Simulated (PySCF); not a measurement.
Species: C7H9F.
Structure used (PBE0-D3(BJ)/def2-SVP), in Å, numbered top down from 1:
```xyz
17
C7H9F angstrom
C      2.6487    0.4033   -0.2647
C      1.7424   -0.8223   -0.3445
C      0.2997   -0.5035   -0.1173
C     -0.4759   -0.8951    0.9204
C     -1.8538   -0.3300    0.7645
C     -1.7328    0.4318   -0.5110
F     -2.7665    1.0877   -1.0156
C     -0.4947    0.3403   -1.0260
H      2.3669    1.1626   -1.0108
H      3.6992    0.1319   -0.4457
H      2.5833    0.8753    0.7274
H      1.8530   -1.2921   -1.3380
H      2.0626   -1.5755    0.3922
H     -0.1639   -1.5268    1.7528
H     -2.1472    0.3300    1.6011
H     -2.6353   -1.1075    0.6931
H     -0.1447    0.7991   -1.9505
```

Linear response at CAM-B3LYP/def2-SVPD (PySCF, frozen core in the response, non-relativistic).

Static isotropic polarisability: 80.97 au (12.00 Å³), principal values 61.4, 80.6, 100.9 au.

**Question.** What is the polarisability at 1064 nm and at the sodium D line?

**Answer.** 81.71 au at 1064 nm (+0.9 %), 83.50 au at 589.3 nm (+3.1 %). The rise at 589.3 nm is 3.42 times that at 1064 nm; a pure ω² law gives 3.26. The lowest singlet lies at 246 nm, shorter than both wavelengths.

**Question.** What is the isotropic C6 coefficient between two such molecules, C6 = (3/π)∫α(iω)² dω?

**Answer.** 2747 au (Eh·bohr⁶) by a ten-point quadrature over imaginary frequencies, which is 1640 eV·Å⁶ or 158 J·nm⁶/mol.

**Question.** Which effective excitation energy ω̄ makes London's formula C6 = (3/4)α²ω̄ exact here?

**Answer.** ω̄ = 4·C6/(3α²) = 0.559 Eh = 15.2 eV. A one-pole form α(ω) = α/(1 − ω²/ω̄²) fitted to the 1064 nm value gives 12.2 eV.

**Question.** What n − 1 at the D line would an ideal gas of it have at 273.15 K and 1 atm (2.6868 × 10¹⁹ cm⁻³), by n − 1 = 2π·N·α′?

**Answer.** 20.89 × 10⁻⁴, a formal value whether or not that pressure can be reached.

**Question.** How many electrons N does the Slater–Kirkwood formula C6 = (3/4)·√N·α^(3/2) need to give this C6?

**Answer.** N = (4·C6/3)²/α³ = 25.3; the species has 60 electrons in all.

**Question.** The lowest 6 singlets have (eV, f): 5.04, 0.062; 6.04, 0.002; 6.57, 0.014; 6.79, 0.015; 6.93, 0.023; 7.23, 0.013. What share of the static polarisability do they carry in the sum over states α = Σ f/ω²?

**Answer.** 2.86 au, 3.5 % of α; the largest term, 1.80 au, is that of the state at 5.04 eV. Their oscillator strengths add up to 0.13. Higher states carry the rest.

**Question.** What three-body coefficient follows from the one-pole estimate C9 = (3/4)·α·C6?

**Answer.** 167000 au. This is an estimate from the two numbers above, not a computed integral.

**Question.** What molar refraction at the D line follows from R = (4π/3)·N_A·α′, with α′ the polarisability volume?

**Answer.** α′ = 12.37 Å³ gives R = 31.21 cm³/mol, for isolated, non-vibrating species.

**Question.** How anisotropic is the static polarisability, by Δα² = ½[(α1 − α2)² + (α2 − α3)² + (α3 − α1)²]?

**Answer.** Δα = 34.3 au, or 0.42 of the isotropic value.

One conformer stands for the species.

Cost: the TDDFT CAM-B3LYP/def2-SVPD run behind this (17 atoms in its input) needed 58 s of wall time on one thread of Arm Neoverse V2, with a peak memory of 1.2 GiB. The host was shared with other jobs, which can slow a run.
